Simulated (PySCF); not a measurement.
Structure with atom numbers: `[CH3:1][CH:2]([CH3:3])[Si@@H:4]1[NH:5][SiH2:6][NH:7][Si@H:8]([CH3:9])[NH:10]1`; H(Xn) means a hydrogen on atom n. Ha(Si6) is cis to C2 on the ring; Hb(Si6) is trans to C2 on the ring.

PySCF 2.14.0 with density-fitted response routines calculation with PBE0-D3(BJ)/def2-SVP structure and GIAO CAM-B3LYP/pcSseg-1 shieldings; one conformer, fast rotation and ring inversion assumed for equivalent nuclei, isolated molecule, non-relativistic.

References, each an isolated molecule treated in the same way: $^{13}$C, $^{1}$H, $^{29}$Si against TMS; NH3 for $^{15}$N.

| atoms | nucleus | count | δ (ppm) |
| --- | --- | --- | --- |
| C2 | $^{13}$C | 1 | 18.2 |
| Ha(Si6) | $^{1}$H | 1 | 5.08 |
| H(Si8) | $^{1}$H | 1 | 5.20 |
| H(C1) | $^{1}$H | 3 | ? |
| Hb(Si6) | $^{1}$H | 1 | 4.57 |
| H(N7) | $^{1}$H | 1 | 0.69 |
| C1 | $^{13}$C | 1 | ? |
| H(N10) | $^{1}$H | 1 | 0.19 |
| H(N5) | $^{1}$H | 1 | 0.95 |
| H(Si4) | $^{1}$H | 1 | 4.73 |
| N7 | $^{15}$N | 1 | ? |
| C3 | $^{13}$C | 1 | 16.4 |
| H(C3) | $^{1}$H | 3 | 1.01 |
| Si4 | $^{29}$Si | 1 | -10.4 |
| Si8 | $^{29}$Si | 1 | -17.4 |
| N5 | $^{15}$N | 1 | ? |
| C9 | $^{13}$C | 1 | ? |
| H(C2) | $^{1}$H | 1 | ? |
| N10 | $^{15}$N | 1 | 40.4 |
| H(C9) | $^{1}$H | 3 | ? |
| Si6 | $^{29}$Si | 1 | -41.6 |

Complete the table.

Results:


- C1: 16.8 ppm, methyl carbon; a saturated carbon with 1 carbon neighbour and no heteroatom attached
- C9: 4.0 ppm, methyl carbon bonded to Si; an electropositive neighbour leaves it electron-rich and shielded
- H(C1): 0.92 ppm, hydrogen on a methyl carbon
- H(C2): 0.53 ppm, hydrogen on an sp3 CH bonded to Si; an electropositive neighbour shields it, as in TMS itself
- H(C9): 0.20 ppm, hydrogen on a methyl carbon bonded to Si; an electropositive neighbour shields it, as in TMS itself
- N7: 48.4 ppm, nitrogen bonded to 2 Si, H, in a 6-membered ring
- N5: 46.8 ppm, nitrogen bonded to 2 Si, H, in a 6-membered ring

OH/NH shifts are gas-phase values; hydrogen bonding in solution moves them, usually downfield. Shifts are as computed, not scaled to solution data. Of 1309 compounds with measured shifts, 239 miss one by over three times the rms of a fit or turn the order of signals round; such compounds aren't used in these exercises. Experimental scales use liquid or dissolved standards, which lie at an offset from isolated NH3 (liquid NH3: subtract about 20 ppm).

Time and hardware: the CAM-B3LYP/pcSseg-1 NMR shielding run behind this (27 atoms in its input) took 5.5 min of wall time on one thread of Intel Xeon at 2.5 GHz, with a peak memory of 1.7 GiB. The host was shared with other jobs.
